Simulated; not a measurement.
Values are calculated unless marked as measured or tabulated.
Coulomb parameter of the 5f shell of neutral curium in the model configuration [Rn] 5f5.5 6d1 7s2 7p1.5, as a second difference U = [E(n + 0.5) + E(n - 0.5) - 2 E(n)] / (0.5)^2 with all orbitals relaxed. "Bare": the charge of the atom changes with n. "Screened": the 7p shell takes up the change at fixed total charge, which measures U(5f,5f) + U(7p,7p) - 2 U(5f,7p). Level of theory: scalar-relativistic Kohn-Sham, BLYP, spin-unpolarised, spherical densities, finite nucleus; Fermi nuclear charge, rms radius 5.8153 fm (a radial shooting solver on a logarithmic mesh with Libxc functionals).

| case | configuration | E - E(n) (eV) |
|---|---|---|
| start | [Rn] 5f5.5 6d1 7s2 7p1.5 | 0.000 |
| bare +0.5 | [Rn] 5f6 6d1 7s2 7p1.5 | -6.916 |
| bare -0.5 | [Rn] 5f5 6d1 7s2 7p1.5 | 9.868 |
| screened +0.5 | [Rn] 5f6 6d1 7s2 7p1 | -6.412 |
| screened -0.5 | [Rn] 5f5 6d1 7s2 7p2 | 7.971 |

U(bare) = 11.807 eV, U(screened by 7p) = 6.235 eV, against the Slater integral F0(5f,5f) = 21.529 eV with frozen orbitals. The step up makes a negative ion, whose loosely bound charge lowers the bare value.

Time and hardware: 5 timed runs behind this took 0.19 to 0.23 s of wall time each (median 0.21 s), on one thread (processor not recorded).
